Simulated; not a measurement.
Results of a calculation; reference values are marked as such.
Species: the potassium ion K3+. Configuration: [Ne] 3s2 3p4. Level of theory: Dirac Kohn-Sham, PBE, spin-unpolarised, spherical densities, finite nucleus; open shells are shared between the two j in proportion to 2j + 1; Fermi nuclear charge, rms radius 3.4349 fm (a radial shooting solver on a logarithmic mesh with Libxc functionals).

Normalised radial functions P(r) = r R(r) (large component), r in bohr:

r,2p3/2,3s1/2,3p3/2
0.00424,0.0038,0.0681,0.0013
0.004743,0.0047,0.0754,0.0017
0.005348,0.0059,0.0839,0.0021
0.006029,0.0075,0.0932,0.0026
0.006798,0.0095,0.1034,0.0033
0.007604,0.0117,0.1137,0.0041
0.008573,0.0148,0.1256,0.0052
0.009666,0.0186,0.1384,0.0066
0.01081,0.0230,0.1511,0.0081
0.01219,0.0288,0.1655,0.0102
0.01374,0.0361,0.1806,0.0127
0.01537,0.0444,0.1951,0.0157
0.01733,0.0554,0.2110,0.0196
0.01954,0.0690,0.2269,0.0244
0.02204,0.0857,0.2423,0.0302
0.02465,0.1045,0.2559,0.0369
0.02779,0.1290,0.2689,0.0455
0.03133,0.1587,0.2797,0.0560
0.03505,0.1918,0.2867,0.0676
0.03951,0.2340,0.2902,0.0824
0.04455,0.2840,0.2882,0.0999
0.04983,0.3386,0.2804,0.1190
0.05618,0.4064,0.2643,0.1426
0.06335,0.4845,0.2390,0.1697
0.07142,0.5733,0.2032,0.2002
0.07989,0.6657,0.1598,0.2317
0.09007,0.7744,0.1020,0.2683
0.1016,0.8916,0.0329,0.3071
0.1136,1.0067,-0.0407,0.3442
0.1281,1.1328,-0.1273,0.3833
0.1444,1.2575,-0.2185,0.4196
0.1615,1.3676,-0.3033,0.4484
0.1821,1.4726,-0.3880,0.4706
0.2053,1.5569,-0.4591,0.4800
0.2315,1.6133,-0.5084,0.4727
0.259,1.6347,-0.5276,0.4472
0.292,1.6196,-0.5123,0.3966
0.3292,1.5625,-0.4546,0.3197
0.3682,1.4717,-0.3604,0.2235
0.4151,1.3382,-0.2176,0.0954
0.4681,1.1747,-0.0376,-0.0547
0.5236,1.0045,0.1545,-0.2091
0.5903,0.8150,0.3716,-0.3811
0.6656,0.6309,0.5826,-0.5494
0.7504,0.4642,0.7690,-0.7021
0.8394,0.3314,0.9049,-0.8200
0.9464,0.2174,0.9955,-0.9087
1.067,0.1329,1.0209,-0.9499
1.193,0.0782,0.9856,-0.9423
1.346,0.0407,0.8928,-0.8869
1.517,0.0192,0.7588,-0.7907
1.697,0.0087,0.6145,-0.6753
1.913,0.0033,0.4588,-0.5391
2.157,0.0011,0.3188,-0.4048
2.432,0.0003,0.2049,-0.2845
2.721,0.0001,0.1256,-0.1916
3.068,0.0000,0.0677,-0.1158
3.459,0.0000,0.0327,-0.0637
3.869,0.0000,0.0149,-0.0332
4.362,0.0000,0.0056,-0.0148

2p3/2: eigenvalue -321.77 eV, 0 radial nodes, <r> = 0.351 bohr, 90 % of the charge inside 0.579 bohr. 3s1/2: eigenvalue -72.395 eV, 2 radial nodes at r = 0.107, 0.479 bohr, <r> = 1.20 bohr, 90 % of the charge inside 1.78 bohr. 3p3/2: eigenvalue -54.670 eV, 1 radial node at r = 0.449 bohr, <r> = 1.30 bohr, 90 % of the charge inside 1.97 bohr.

Cost: the run behind this took 0.04 s on one thread (processor not recorded).
